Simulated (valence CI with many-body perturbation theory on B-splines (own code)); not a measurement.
# Which ion has this spectrum?

A relativistic CI+MBPT calculation for an atom or ion with 71 electrons gives these levels (cm⁻¹):

| J | Parity | E | g |
| --- | --- | --- | --- |
| 3/2 | even | 0 | 0.75 |
| 5/2 | even | 238832 | 1.06 |
| 3/2 | even | 251691 | 1.16 |
| 1/2 | even | 265365 | 1.79 |
| 9/2 | even | 265376 | 1.03 |
| 7/2 | even | 265575 | 1.04 |
| 5/2 | even | 322733 | 1.22 |
| 7/2 | even | 499587 | 1.14 |
| 9/2 | even | 513036 | 1.14 |
| 3/2 | even | 522156 | 1.11 |
| 1/2 | even | 529452 | 1.54 |
| 5/2 | even | 530481 | 1.33 |
| 11/2 | even | 536397 | 1.09 |
| 5/2 | even | 555263 | 1.08 |

The energies are calculated, and their last digits are not significant.

Problem. Which is it?
A. Rg40+
B. Db34+
C. Hs37+
D. Sg35+

Solution. C. Hs37+, ground level (5d3/2^3) J=3/2.

Cost: the run behind this took 62 s (wall time) on one thread of Intel Xeon at 2.3 GHz. The host was shared with other jobs, which can slow a run.
